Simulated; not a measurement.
C5H8O2 can be A, `C=CCOC(C)=O`, or B, `C=C(CC)C(=O)O`.

Calculated with an electronic-structure code (gas phase, PBE0-D4/def2-TZVP geometries, no zero-point term in ΔE). CCSD(T)/CBS adds triple-zeta CCSD(T) − MP2 to the extrapolated MP2 energy (def2 sets, frozen cores). DFT in def2-TZVPP. B3LYP here is the variant with VWN-RPA as its local correlation; programs differ in this. One conformer a species, not always the lowest.

A:

```xyz
15

C    -0.871    1.887    1.974
C    -0.046    1.155    1.240
C    -0.167   -0.322    1.102
O    -0.398   -0.713   -0.261
C     0.688   -0.797   -1.045
C     0.312   -1.212   -2.434
O     1.804   -0.564   -0.665
H    -0.741    2.958    2.077
H    -1.704    1.439    2.507
H     0.785    1.616    0.715
H     0.742   -0.817    1.455
H    -1.028   -0.698    1.655
H    -0.356   -0.467   -2.871
H     1.209   -1.308   -3.040
H    -0.229   -2.159   -2.408
```

B:

Z-matrix (Å, degrees):
```
C
C 1 1.498
C 1 1.525 2 112.8
H 1 1.094 2 108.8 3 121.2
H 1 1.093 2 108.5 3 -122.1
C 2 1.331 1 123.8 3 107.0
C 2 1.485 1 115.7 3 -73.2
H 3 1.091 1 110.9 2 60.3
H 3 1.092 1 110.6 2 180.0
H 3 1.093 1 110.9 2 -60.1
H 6 1.082 2 121.6 1 -179.2
H 6 1.085 2 120.7 1 1.0
O 7 1.205 2 123.9 1 -5.9
O 7 1.345 2 114.2 1 174.5
H 14 0.967 7 105.9 2 179.0
```

**Question.** Which isomer does CCSD(T)/CBS put lower? Give the gap. (An estimate is asked.)

**Answer.** The program gave: B, by 49.7 kJ/mol.

**Question.** Give E(B) − E(A) in kJ/mol with B2PLYP, CCSD/def2-TZVPP, PBE0-D4, CCSD(T)/def2-TZVPP, B3LYP-D4, ωB97M-V, r2SCAN-D4. (Best estimate.)

**Answer.** The calculation gave: B2PLYP -45.1, CCSD/def2-TZVPP -47.0, PBE0-D4 -51.3, CCSD(T)/def2-TZVPP -48.8, B3LYP-D4 -45.2, ωB97M-V -47.6, r2SCAN-D4 -49.2. None reverses the order clearly.

Largest T1 diagnostic: 0.014.

In def2-TZVPP, CCSD(T) changes the Hartree–Fock value by −14.0 kJ/mol (the triples alone add −1.8 kJ/mol) and MP2 changes it by −21.4 kJ/mol. The D4 term adds −4.7 kJ/mol with B3LYP and −2.5 kJ/mol with PBE0; it sums over pairs of atoms, weighted by their polarisabilities, and B3LYP, whose exchange is more repulsive, gets the larger term.

Wall times of runs on species here (15 atoms): PBE0-D4/def2-TZVPP single point (2 runs), 2.1 to 3 s each; r2SCAN-D4/def2-TZVPP single point (2 runs), 2.9 to 4.9 s each; B97M-V/def2-TZVPP single point, 6 s; wB97M-V/def2-TZVPP single point (2 runs), 5.5 to 7.5 s each; PBE0-D4/def2-TZVP relaxation (2 runs), 42 to 68 s each; PBE0-D4/def2-TZVP vibrational analysis, 2.2 min. They ran on one NVIDIA H100 GPU, with 2 threads of AMD EPYC 7R13. The hosts and some GPUs were shared with other jobs. The program was a development build.
